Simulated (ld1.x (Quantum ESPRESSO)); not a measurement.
Cm: PAW pseudisation with PBEsol, scalar-relativistic reference atom.

Input for ld1.x (Quantum ESPRESSO) 7.5:

```
&input
   title='Cm', zed=96., rel=1, dft='PBESOL', iswitch=3,
   config='[Rn] 5f8 6d0 7s2 7p0',
   nld=4, rlderiv=4.50, eminld=-6.0, emaxld=5.0, deld=0.02
 /
 &inputp
   pseudotype=3, lpaw=.true., tm=.true., lloc=-2, rcloc=1.35,
   nlcc=.false.,
   which_augfun='BESSEL', rmatch_augfun=0.90,
   file_pseudopw='Cm.UPF', file_wfcaegen='ae.wfc', file_wfcncgen='nc.wfc', file_beta='beta', file_chi='chi', file_wfcusgen='us.wfc'
 /
8
6S  1  0   2.00   0.00  2.70  2.85  0.0
7S  2  0   2.00   0.00  2.70  2.85  0.0
6P  2  1   6.00   0.00  2.95  3.45  0.0
7P  3  1   0.00   0.00  2.95  3.45  0.0
6D  3  2   0.00   0.00  3.00  4.15  0.0
6D  3  2   0.00   1.10  3.00  4.15  0.0
5F  4  3   8.00   0.00  1.05  1.15  0.0
5F  4  3   0.00   0.25  1.05  1.15  0.0
 &test
   configts(1)='5f8 6s2 6p6 6d0 7s2 7p0'
 /
```

Command:

```bash
ld1.x < Cm.in > Cm.out
```

The program printed (shortened: banner, matrices, multipoles, cross overlaps and the repeated all-electron block are left out):

```
Program LD1 v.7.5
     --------------------------- All-electron run ----------------------------

     Cm
     scalar relativistic calculation

     atomic number is 96.00
     dft =PBESOL   lsd =0 sic =0 latt =0  beta=0.20 tr2=1.0E-14
     Exchange-correlation= PBESOL
                           (   1   4  10   8   0   0   0)
     mesh =1295 r(mesh) = 100.54967 a.u. xmin = -7.00 dx = 0.01250
     1 Ry =  13.60569312 eV, c = 137.03599908

     n l     nl                  e(Ry)          e(Ha)          e(eV)
     1 0     1S 1( 2.00)     -9476.9330     -4738.4665   -128940.2418
     2 0     2S 1( 2.00)     -1801.2924      -900.6462    -24507.8312
     2 1     2P 1( 6.00)     -1471.2110      -735.6055    -20016.8456
     3 0     3S 1( 2.00)      -460.9093      -230.4547     -6270.9905
     3 1     3P 1( 6.00)      -370.3031      -185.1516     -5038.2308
     4 0     4S 1( 2.00)      -120.2643       -60.1321     -1636.2789
     4 1     4P 1( 6.00)       -90.7486       -45.3743     -1234.6978
     3 2     3D 1(10.00)      -297.2738      -148.6369     -4044.6166
     5 0     5S 1( 2.00)       -27.1417       -13.5708      -369.2811
     5 1     5P 1( 6.00)       -17.8204        -8.9102      -242.4592
     4 2     4D 1(10.00)       -62.9839       -31.4920      -856.9401
     6 0     6S 1( 2.00)        -3.8740        -1.9370       -52.7089
     5 2     5D 1(10.00)        -8.5440        -4.2720      -116.2472
     4 3     4F 1(14.00)       -34.1946       -17.0973      -465.2410
     6 1     6P 1( 6.00)        -1.7164        -0.8582       -23.3521
     5 3     5F 1( 8.00)        -0.2271        -0.1136        -3.0905
     6 2     6D 1( 0.00)        -0.0778        -0.0389        -1.0585
     7 0     7S 1( 2.00)        -0.2893        -0.1447        -3.9368
     7 1     7P 1( 0.00)        -0.0649        -0.0325        -0.8831

     final scf error:  8.4E-15 reached in  36 iterations

     Etot =  -62436.728500 Ry,  -31218.364250 Ha, -849494.967580 eV

     Ekin =   75004.570342 Ry,   37502.285171 Ha, 1020489.166891 eV
     Encl = -159530.912656 Ry,  -79765.456328 Ha,-2170528.641234 eV
     Eh   =   23095.470539 Ry,   11547.735269 Ha,  314229.884684 eV
     Exc  =   -1005.856725 Ry,    -502.928362 Ha,  -13685.377922 eV

     normalization and overlap integrals

     s(1S/1S) =  1.000000  <r> =   0.0128  <r2> =    0.0002  r(max) =   0.0075
     s(2S/2S) =  1.000000  <r> =   0.0536  <r2> =    0.0034  r(max) =   0.0450
     s(2P/2P) =  1.000000  <r> =   0.0507  <r2> =    0.0031  r(max) =   0.0392
     s(3S/3S) =  1.000000  <r> =   0.1386  <r2> =    0.0220  r(max) =   0.1285
     s(3P/3P) =  1.000000  <r> =   0.1439  <r2> =    0.0241  r(max) =   0.1318
     s(4S/4S) =  1.000000  <r> =   0.2987  <r2> =    0.1006  r(max) =   0.2860
     s(4P/4P) =  1.000000  <r> =   0.3239  <r2> =    0.1190  r(max) =   0.3082
     s(3D/3D) =  1.000000  <r> =   0.1312  <r2> =    0.0201  r(max) =   0.1079
     s(5S/5S) =  1.000000  <r> =   0.6128  <r2> =    0.4197  r(max) =   0.5831
     s(5P/5P) =  1.000000  <r> =   0.6928  <r2> =    0.5386  r(max) =   0.6526
     s(4D/4D) =  1.000000  <r> =   0.3352  <r2> =    0.1291  r(max) =   0.3082
     s(6S/6S) =  1.000000  <r> =   1.3553  <r2> =    2.0545  r(max) =   1.2345
     s(5D/5D) =  1.000000  <r> =   0.8063  <r2> =    0.7384  r(max) =   0.7303
     s(4F/4F) =  1.000000  <r> =   0.3275  <r2> =    0.1250  r(max) =   0.2653
     s(6P/6P) =  1.000000  <r> =   1.7150  <r2> =    3.3248  r(max) =   1.5078
     s(5F/5F) =  1.000000  <r> =   1.3039  <r2> =    2.1844  r(max) =   0.9260
     s(6D/6D) =  1.000000  <r> =   3.7501  <r2> =   17.7638  r(max) =   2.4246
     s(7S/7S) =  1.000000  <r> =   4.0073  <r2> =   18.2550  r(max) =   3.3557
     s(7P/7P) =  1.000000  <r> =   6.3409  <r2> =   46.6989  r(max) =   5.0690

     ------------------------ End of All-electron run ------------------------

     --------------------- Generating PAW atomic setup --------------------

      Generating local potential from pseudized AE potential:
      Matching radius rcloc =   1.3500
      Enforcing V''(0)=0 (lloc=-2)

      Local pseudo, rcloc= 1.364 Estimated cut-off energy=    17.22 Ry

      Computing core charge for PAW:

       r > 0.95 : true rho core
       r < 0.95 : rho core = a sin(br)/r    a=  36.93  b=   2.77

      Integrated core pseudo-charge :  17.00
      Wfc-us  6S rcutus= 2.817  Estimated cut-off energy=     7.48 Ry
      Wfc-us  7S rcutus= 2.817  Estimated cut-off energy=    15.12 Ry
      Wfc-us  6P rcutus= 3.441  Estimated cut-off energy=     7.54 Ry
      Wfc-us  7P rcutus= 3.441  Estimated cut-off energy=    14.08 Ry
      Wfc-us  6D rcutus= 4.099  Estimated cut-off energy=     6.82 Ry
      Wfc-us  6D rcutus= 4.099  Estimated cut-off energy=     6.30 Ry
      Wfc-us  5F rcutus= 1.145  Estimated cut-off energy=   118.18 Ry
      Wfc-us  5F rcutus= 1.145  Estimated cut-off energy=   119.48 Ry

     Required augmentation: BESSEL   radius:    0.900000
     Suggested rho cutoff for augmentation: 189.53 Ry

     Estimated PAW energy =-1166.736834 Ryd

     ------------------- End of pseudopotential generation -------------------

     Computing logarithmic derivative in   4.50155
     Computing logarithmic derivative in   4.50155
     Computing the partial wave expansion
     R is outside the sphere for l=    0 j= 0.00
     R is outside the sphere for l=    0 j= 0.00
     R is outside the sphere for l=    1 j= 0.00
     R is outside the sphere for l=    1 j= 0.00
     R is outside the sphere for l=    2 j= 0.00
     R is outside the sphere for l=    2 j= 0.00
     R is outside the sphere for l=    3 j= 0.00
     R is outside the sphere for l=    3 j= 0.00

     ---------------------- Testing the pseudopotential ----------------------

     Cm
     scalar relativistic calculation

     atomic number is 96.00   valence charge is 18.00
     dft = SLA  PW   PSX  PSC   lsd =0 sic =0 latt =0  beta=0.20 tr2=1.0E-14
     mesh =1295 r(mesh) = 100.54967 xmin = -7.00 dx = 0.01250

     n l     nl             e AE (Ry)        e PS (Ry)    De AE-PS (Ry)
     4 3     5F   1( 8.00)       -0.22714       -0.22709       -0.00006
     1 0     6S   1( 2.00)       -3.87403       -3.87399       -0.00004
     2 1     6P   1( 6.00)       -1.71635       -1.71632       -0.00004
     3 2     6D   1( 0.00)       -0.07780       -0.07779       -0.00001
     2 0     7S   1( 2.00)       -0.28935       -0.28935        0.00000
     3 1     7P   1( 0.00)       -0.06491       -0.06491        0.00000

     eps = 2.8E-15  iter = 17

     Etot =  -62436.728500 Ry,  -31218.364250 Ha, -849494.967580 eV
     Etotps = -1166.736728 Ry,    -583.368364 Ha,  -15874.261876 eV

     Ekin =     395.991290 Ry,     197.995645 Ha,    5387.735974 eV
     Encl =    -734.658655 Ry,    -367.329328 Ha,   -9995.540215 eV
     Ehrt =     177.787534 Ry,      88.893767 Ha,    2418.922633 eV
     Ecxc =   -1005.856897 Ry,    -502.928449 Ha,  -13685.380268 eV

     ---------------------- End of pseudopotential test ----------------------
```

Note: ghost state, extra bound levels that the all-electron valence spectrum of the same l lacks: s at -11.0 eV (p not tested). A true bound ghost makes a file unfit for plane-wave use. Its overlap operator is not positive definite in a basis up to 400 Ry (lowest eigenvalue p -0.65), so the file is unfit for use: the generalised eigenproblem breaks down once the basis is large enough, and its test numbers describe a broken file.

Generation and configuration tests took about 1.6 s on one core of a shared server CPU.

Transferability test of the new file with ld1.x, input:

```
&input
   title='Cm', zed=96., rel=1, dft='PBESOL', iswitch=2,
   config='[Rn] 5f8 6d0 7s2 7p0'
 /
 &test
   file_pseudo='Cm.UPF', nconf=8,
   configts(1)='5f8 6s2 6p6 6d0 7s2 7p0',
   configts(2)='5f7 6s2 6p6 6d1 7s2 7p0',
   configts(3)='5f7 6s2 6p6 6d1 7s1 7p0',
   configts(4)='5f7 6s2 6p6 6d1 7s0 7p0',
   configts(5)='5f6 6s2 6p6 6d0 7s0 7p0',
   configts(6)='5f7 6s1 6p6 6d1 7s2 7p0',
   configts(7)='5f7 6s2 6p6 6d1 7s1 7p1',
   configts(8)='5f7 6s2 6p6 6d0 7s2 7p1'
 /
```

```bash
ld1.x < Cm.test.in > Cm.test.out
```

Pseudopotential blocks of its output, shortened (energy terms left out):

```
     ---------------------- Testing the pseudopotential ----------------------

     n l     nl             e AE (Ry)        e PS (Ry)    De AE-PS (Ry)
     4 3     5F   1( 8.00)       -0.22714       -0.22709       -0.00006
     1 0     6S   1( 2.00)       -3.87403       -3.87399       -0.00004
     2 1     6P   1( 6.00)       -1.71635       -1.71632       -0.00004
     3 2     6D   1( 0.00)       -0.07780       -0.07779       -0.00001
     2 0     7S   1( 2.00)       -0.28935       -0.28935        0.00000
     3 1     7P   1( 0.00)       -0.06491       -0.06491        0.00000

     eps = 6.1E-15  iter = 15

     Etot =  -62436.728500 Ry,  -31218.364250 Ha, -849494.967579 eV
     Etotps = -1166.736728 Ry,    -583.368364 Ha,  -15874.261876 eV

     ---------------------- End of pseudopotential test ----------------------
```

The test run then stopped with an error in new_paw_hamiltonian: “negative rho”.
